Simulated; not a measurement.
An input meant for SiH2MeEt (C₃H₁₀Si) (charge 0, singlet).

```yaml
crystal:
  periodic: [false, false, false]
  atoms:
    - {symbol: Si, position_ang: [0.457115, 0.721239, 0.339432]}
    - {symbol: H, position_ang: [0.515376, 0.700435, 1.848549]}
    - {symbol: H, position_ang: [1.881492, 0.756606, -0.161760]}
    - {symbol: C, position_ang: [-0.465264, 2.266411, -0.245121]}
    - {symbol: H, position_ang: [-1.509593, 2.269879, 0.128720]}
    - {symbol: H, position_ang: [-0.498308, 2.311936, -1.352946]}
    - {symbol: H, position_ang: [0.030029, 3.189175, 0.119011]}
    - {symbol: C, position_ang: [-0.384356, -0.866598, -0.277025]}
    - {symbol: C, position_ang: [0.323065, -2.163253, 0.138940]}
    - {symbol: H, position_ang: [-0.458724, -0.800590, -1.385405]}
    - {symbol: H, position_ang: [-1.433649, -0.857644, 0.093550]}
    - {symbol: H, position_ang: [-0.204268, -3.063529, -0.239974]}
    - {symbol: H, position_ang: [1.362232, -2.204250, -0.248956]}
    - {symbol: H, position_ang: [0.384823, -2.259809, 1.242996]}
basis:
  gaussian: {orbitals: def2-mTZVPP, fitting: {mean_field: cc-pVTZ-jkfit}, nuclear_model: gaussian}
hamiltonian: {xc: {name: B2PLYP}}
smearing: {width: 0.1}
output: {forces: true}
```

```sh
$ dft run in.yaml --threads 4 --pin off --events-out ev --progress --plain --max-ram 3916MiB
```

Output, abridged:

```
Error: YAML parse error: error: line 21 column 1: unknown field `smearing`, expected one of crystal, accuracy, basis, kpoints, hamiltonian, magnetization, projection, total_charge, correlation, batch, efield, external_charges, scf, relax, neb, saddle, md, ramp, phonons, dielectric, real_time, elastic, magnetic_configurations, gw, evaluate, workflow, output, checkpoint, execution
19 |   gaussian: {orbitals: def2-mTZVPP, fitting: {mean_field: cc-pVTZ…
20 | hamiltonian: {xc: {name: B2PLYP}}
21 | smearing: {width: 0.1}
22 | output: {forces: true}
```

Something in this input is off. What?

The input holds a key that doesn't belong there. The input was rejected before any iteration.

The run behind this (14 atoms in its input) lasted 0.05 s of wall time on 4 threads of AMD EPYC 7B13. The host was shared, and the program was a development build.
